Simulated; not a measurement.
Input:

Input:
```yaml
crystal:
  periodic: [false, false, false]
  atoms:
    - {symbol: Hg, position_ang: [-0.00000000, -0.00000000, -1.43698630]}
    - {symbol: Hg, position_ang: [0.00000000, 0.00000000, 1.43698630]}
basis:
  gaussian:
    orbitals: def2-TZVPD
hamiltonian:
  xc: {name: LC-wPBE}
total_charge: 1
magnetization: {spin_polarized: true, initial_magnetization: 1}
output: {forces: true}
```

Question: Predict the final energy.

Answer: -306.74432 Eh (LC-wPBE/def2-TZVPD). The basis has 92 functions.

The spin state was set by rule; other spins were not relaxed.
